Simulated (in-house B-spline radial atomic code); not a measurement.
# Binding energies in Fr4+

NIST's tabulated ground configuration is [Xe] 4f14 5d10 6s2 6p3; each binding energy is the energy of the ion with one electron taken from that subshell, relaxed, less that of the parent. Level of theory: Dirac-Hartree-Fock, average of configuration, Fermi nucleus of rms radius 5.6951 fm; calculated with a radial B-spline atomic code at the basis-set limit. Energies include first-order Breit, QED and recoil terms.

| subshell | X-ray name | binding energy (eV) | -ε (eV) | relaxation (eV) |
| --- | --- | --- | --- | --- |
| 1s | K | 101174 | 101878.0 | 98.0 |
| 2s | L1 | 18690.2 | 18829.3 | 58.0 |
| 3s | M1 | 4704.3 | 4753.1 | 31.8 |
| 3d3/2 | M4 | 3181.6 | 3221.8 | 34.0 |
| 3d5/2 | M5 | 3046.5 | 3083.6 | 33.0 |
| 4s | N1 | 1206.2 | 1223.5 | 13.3 |
| 4d3/2 | N4 | 652.8 | 665.6 | 12.0 |
| 4d5/2 | N5 | 621.6 | 633.4 | 11.5 |
| 4f5/2 | N6 | 308.1 | 319.8 | 12.0 |
| 4f7/2 | N7 | 300.8 | 312.0 | 11.7 |
| 5s | O1 | 285.8 | 290.5 | 3.9 |
| 5d3/2 | O4 | 109.5 | 112.0 | 2.5 |
| 5d5/2 | O5 | 104.5 | 106.7 | 2.3 |
| 6s | P1 | 71.27 | 71.92 | 0.51 |
| 6p | - | 52.22 | 52.60 | 0.33 |

Relaxation = -ε minus the binding energy without Breit, QED and recoil terms.

Emission lines follow as differences of binding energies, with λ = 12398.42 eV·Å / E:

```
 line          holes  energy (eV)  wavelength (Å)
M5-N7  3d5/2 → 4f7/2       2745.7          4.5156
M4-N6  3d3/2 → 4f5/2       2873.5          4.3147
```

Problem. What does it cost to remove both a 5s and a 5d3/2 electron?

Solution. 415.85 eV, which is 20.51 eV more than the two single binding energies together.

Problem. What does it cost to remove both a 4s and a 4d5/2 electron?

Solution. 1866 eV, which is 38.24 eV more than the two single binding energies together.

Timing: 37 timed runs behind this took 1.5 to 2.1 s of wall time each (median 1.6 s), on one thread (processor not recorded).
